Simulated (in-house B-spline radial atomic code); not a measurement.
# Solving the quasi-particle equation for 6p up of Th VIII (Th7+)

Configuration [Xe] 4f14 5d10 6s2 6p3, highest spin, start PBE. Computed with an all-electron radial atomic-structure program (B-spline basis): all electrons, scalar-relativistic (spin-free one-electron X2C), finite nucleus, each spin shell either full or empty, empty states to l = 9 with an (l + 1/2)⁻⁴ tail; G0W0 by contour deformation at full frequency.

Without the two-electron picture change, the correlation of inner shells comes somewhat too large for so heavy an element.

Spin-orbit coupling, left out, splits p levels strongly here.

Spin-orbit coupling splits this shell strongly; the level is its average.

At the mean-field level ε = -93.992 eV the matrix elements are Σx = -28.812 eV, v_xc = -22.666 eV and Σc(ε) = -1.195 eV, and the slope of the correlation self-energy is dΣc/dω = -0.0459. The quasi-particle energy solves E = ε + Σx − v_xc + Σc(E).

Problem. What does the linearised equation give?

Solution. Z = 1/(1 − dΣc/dω) = 1/1.0459 = 0.9561. The first-order shift is Σx − v_xc + Σc(ε) = -28.812 − (-22.666) + (-1.195) = -7.341 eV, so E ≈ ε + Z × shift = -93.992 + 0.9561 × (-7.341) = -101.011 eV.

Problem. How does that compare with the full solution and with static screening?

Solution. Solving the equation at full frequency dependence gives E = -100.968 eV, where Σc = -0.830 eV and the weight is 0.941; the linearised value is off by 43 meV. Leaving Z out would give -101.333 eV. Static COHSEX puts -3.243 eV in place of Σc and gives -103.381 eV, 2.41 eV deeper.

Cost: the run behind this needed 8.5 s of wall time on one thread of Arm Neoverse V1. The host was shared, so the time is rough.
